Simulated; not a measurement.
Polarisability of the einsteinium ion Es2+, [Rn] 5f11, at imaginary frequency. Method: scalar-relativistic Kohn-Sham, LB94 model potential, spin-polarised, spherical densities, finite nucleus; open shells are filled with parallel spins first (spin-orbit coupling, left out, can overturn this in heavy ions); Fermi nuclear charge, rms radius 5.85 fm (estimated from 0.836 A^(1/3) + 0.57 fm); computed with a radial shooting solver on a logarithmic mesh with Libxc functionals. Response by self-consistent Sternheimer equations with the Hartree and adiabatic LDA kernel, the relativistic mass of each level held fixed and spin-orbit coupling left out.

w (hartree)  alpha1(iw) (bohr^3)
0.00266                    9.795
0.0143                     9.788
0.0360                     9.749
0.0697                     9.628
0.118                      9.354
0.186                      8.865
0.280                      8.168
0.413                      7.321
0.605                      6.341
0.892                      5.179
1.35                       3.835
2.12                       2.469
3.59                       1.312
6.94                      0.5151
17.5                      0.1164

Static values: alpha1 = 9.796 bohr^3 (1.452 angstrom^3; uncoupled 24.00). C6 = 71.15, triple-dipole C9 = 448.4 atomic units. One-pole (London) frequency 4 C6 / (3 alpha1^2) = 0.989 hartree, against 0.961 for minus the highest occupied eigenvalue.

Run time: the run behind this took 3.9 s of wall time on one thread (processor not recorded).
